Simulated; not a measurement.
Consider the ligand exchange at the Si–C bond: `B[SiH](C)C` + H₂S → `B[SiH](C)S` + CH₄.

Isolated molecules relaxed with PBE0-D4/def2-TZVP; ΔE leaves out vibrations. CCSD(T)/CBS adds triple-zeta CCSD(T) − MP2 to the extrapolated MP2 energy (def2 sets, frozen cores). This one scheme is used for every species. DFT in def2-TZVPP. Each species was taken in one conformer, which may not be the lowest.

`B[SiH](C)C`:

Cartesian coordinates in Å:
```
B -0.896 1.845 0.089
Si -0.375 -0.094 0.172
C -0.096 -0.873 -1.515
C 1.086 -0.435 1.303
H -0.704 2.588 1.010
H -1.478 2.302 -0.853
H -1.599 -0.717 0.782
H 0.776 -0.435 -2.008
H 0.075 -1.949 -1.427
H -0.961 -0.718 -2.164
H 0.912 -0.023 2.299
H 1.999 0.018 0.908
H 1.262 -1.509 1.404
```

H₂S:

Cartesian coordinates in Å:
```
S -0.282 0.399 0.380
H 0.703 0.514 -0.523
H -0.421 -0.913 0.143
```

`B[SiH](C)S`:

Cartesian coordinates in Å:
```
B 0.395 -0.845 1.774
Si -0.416 0.146 0.227
C 0.817 0.645 -1.093
S -1.972 -1.092 -0.589
H -0.137 -1.780 2.294
H 1.438 -0.478 2.233
H -1.014 1.390 0.807
H 1.290 -0.233 -1.536
H 0.325 1.206 -1.891
H 1.595 1.279 -0.659
H -2.322 -0.240 -1.567
```

CH₄:

Z-matrix (Å, degrees):
```
C
H 1 1.090
H 1 1.090 2 109.5
H 1 1.090 2 109.5 3 -120.0
H 1 1.090 2 109.5 3 120.0
```

```
          level  ΔE (eV)
        ωB97X-V    -0.73
         r2SCAN    -0.77
CCSD/def2-TZVPP    -0.70
  HF/def2-QZVPP    -0.74
```

Question: What does CCSD(T)/CBS give? (Estimate.)

Answer: The calculation gave: -0.74 eV. The listed levels differ from it by 0.01, -0.03, 0.04, 0.00 eV.

Largest T1 diagnostic among the species: 0.011.

CCSD(T)/CBS has its own doubt, a few kJ/mol and more with outer-core shells, so smaller differences from it don't rank the levels.

Wall times of runs on species here (3 to 13 atoms): PBE0-D4/def2-TZVPP single point (4 runs), 0.25 to 8.5 s each on 2 to 4 threads; PBE0-D4/def2-TZVP vibrational analysis (3 runs), 1.7 s to 5.8 min each on 2 threads; CCSD(T)/def2-QZVPP single point (2 runs), 4.8 to 8 s each on 2 threads; MP2/def2-QZVPP single point (2 runs), 15 to 56 s each on 2 to 4 threads. They ran on Arm Neoverse N1 or Intel Xeon Platinum 8375C (where recorded). Some hosts were shared, and the program was a development build.
